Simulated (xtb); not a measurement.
C6H8, singlet, at a GFN2-xTB geometry. Base run: xtb 6.7.1 with GFN0-xTB.

Geometry (Å):
```xyz
14

C      0.3342    -1.3209     0.3703
C      1.3464    -0.5264     0.0303
C      1.1217     0.8867    -0.2155
C     -0.1130     1.3532    -0.3868
C     -1.2927     0.4257    -0.3744
C     -1.0492    -0.7676     0.5501
H      0.4843    -2.3685     0.5869
H      2.3539    -0.9044    -0.0630
H      1.9825     1.5374    -0.2623
H     -0.3002     2.3954    -0.6007
H     -1.4567     0.0702    -1.3998
H     -2.1948     0.9579    -0.0678
H     -1.7974    -1.5407     0.3673
H     -1.1558    -0.4516     1.5958
```
All else is at xtb's defaults.
Base energy -17.06686 Eh.

Variants of this job, named by their change:

```csv
change,ΔE vs base (mEh),HOMO-LUMO gap (eV)
base,0.000,3.27
file = coord,0.000,3.27
etemp = 3000,-0.068,3.27
```
